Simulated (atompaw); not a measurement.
**PBE PAW (atompaw) dataset for astatine (At), scalar-relativistic all-electron reference.**

Input for atompaw 4.2.0.5:

```
At 85
GGA-PBE scalarrelativistic loggrid 2001 logderivrange -5 5 251
6 6 5 4 0 0
6 1 5
0 0 0
c
c
c
c
c
v
c
c
c
c
v
c
c
v
c
2
2.55 2.10 2.50 2.45
y
1.5
n
y
0.05
n
y
-1.35
n
custom rrkj vanderbiltortho besselshape
bessel
0.75
2.55
2.55
2.55
2.55
1.90
PWSCFOUT
UPFDX 0.0125d0 UPFXMIN -7.d0 UPFZMESH 85.d0
END
```

Command:

```bash
atompaw < At.input > At.log
```

The program printed (summary file):

```
[... start of the log left out ...]
   Valence                  :     -984.38518540997006

 PAW parameters:
       lmax =            2
         rc =    2.5566135395916043
        irc =         1502
   rc_shape =    2.1074208699193417
    rc_vloc =    2.5042307607304592
    rc_core =    2.4529212251856136
   Vloc: truncated form - Vps(r)=A.sin(qr)/r for r<rc
   Projector type: RRKJ pseudization + Vanderbilt ortho.
   Bessel compensation charge shape zeroed at   2.1074E+00

 Number of basis functions     6
 No.   n  nodes  l      Energy         Cp coeff         Occ
  1    6    5    0   -0.1423979E+01 -0.4466118E+00  0.2000000E+01
  2  999    6    0    0.1500000E+01  0.2793800E+00  0.0000000E+00
  3    6    4    1   -0.4900264E+00  0.1670147E+03  0.5000000E+01
  4  999    5    1    0.5000000E-01  0.2230975E+02  0.0000000E+00
  5    5    2    2   -0.2912290E+01 -0.1485116E+01  0.1000000E+02
  6  999    3    2   -0.1350000E+01 -0.2682898E+00  0.0000000E+00

 Eigenvalues of overlap operator (in the basis of projectors):
    1       -1.08722948E-01
    2        1.78093922E-01
    3        1.99754364E-01
    4        3.97464481E+00
    5        5.76263933E+01
    6        1.95412186E+02

The overlap operator has at least one negative eigenvalue!
It might be not positive definite...
Program is stopping.
This probably means that your projectors are too similar
or that your PAW basis is incomplete.
Advice: try to change your input parameters (f.i. : reference energies).
```

The run stopped because the overlap operator built from these waves and projectors is not positive definite.

The run took about 7 s on one core of a shared server CPU.
